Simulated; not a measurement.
Total energies of `C[Se]B(F)F`.

```xyz
8

C     0.8685    0.9099   -0.3753
Se   -0.5976    0.7423    0.9031
B    -1.1005   -1.0806    0.5088
F    -0.4759   -1.8006   -0.4060
F    -2.0974   -1.6431    1.1644
H     1.2738    1.9114   -0.2458
H     0.4939    0.7904   -1.3885
H     1.6352    0.1702   -0.1607
```

Charge 0, multiplicity 1. Correlated methods include outer-core shells of Se, which these sets cover unevenly. Scalar relativity is left out up to krypton. All single points use the PBE0-D4/def2-TZVP geometry. It is one conformer, not always the lowest. Basis def2-TZVPP.

RPA on PBE orbitals: Hartree–Fock energy of these orbitals -2663.22205 Eh, correlation -1.59318 Eh (frozen core).

| functional | energy without D4 (Eh) | D4 term (kJ/mol) |
| --- | --- | --- |
| LDA (SPW92) | -2660.92287 | – |
| PBE | -2665.61615 | -15.7 |
| r2SCAN | -2666.13077 | -3.6 |
| B97M-V | -2665.76593 | – |
| PBE0 | -2665.70477 | -13.2 |
| r2SCAN0 | -2666.09222 | -4.3 |
| BHLYP | -2666.14237 | -19.8 |
| CAM-B3LYP | -2666.30400 | -13.3 |
| LC-ωPBE | -2665.77769 | – |
| ωB97M-V | -2666.04898 | – |

Task: Give the same for revPBE, BLYP, B3LYP, r2SCANh, HSE06 (plane-wave form), ωB97X-V, B2PLYP, PBE-QIDH. (An estimate is asked.)

Result: Computed: 
| functional | energy without D4 (Eh) | D4 term (kJ/mol) |
| --- | --- | --- |
| revPBE | -2665.97136 | -48.3 |
| BLYP | -2666.24988 | -35.1 |
| B3LYP | -2666.30448 | -25.6 |
| r2SCANh | -2666.11479 | -3.9 |
| HSE06 (plane-wave form) | -2665.69589 | -12.3 |
| ωB97X-V | -2665.95634 | – |
| B2PLYP | -2665.71996 | – |
| PBE-QIDH | -2665.35800 | – |

B3LYP takes the VWN-RPA correlation (the form of Gaussian; ORCA's B3LYP/G). HSE06 is the plane-wave form, built on full-range PBE exchange. The double hybrids freeze the cores in their second-order part.

LC-ωPBE has ω = 0.4 bohr⁻¹.

Wall times of runs on this molecule (8 atoms): LC-wPBE/def2-TZVPP single point, 2.2 s; PBE0-D4/def2-TZVPP single point, 2.3 s; wB97X-V/def2-TZVPP single point, 6 s; wB97M-V/def2-TZVPP single point, 9 s; PBE0-D4/def2-TZVP relaxation, 24 s; PBE0-D4/def2-TZVP vibrational analysis, 1.8 min. They ran on 4 threads of Arm Neoverse V1. The hosts were shared, so the times are rough. The program was a development build.
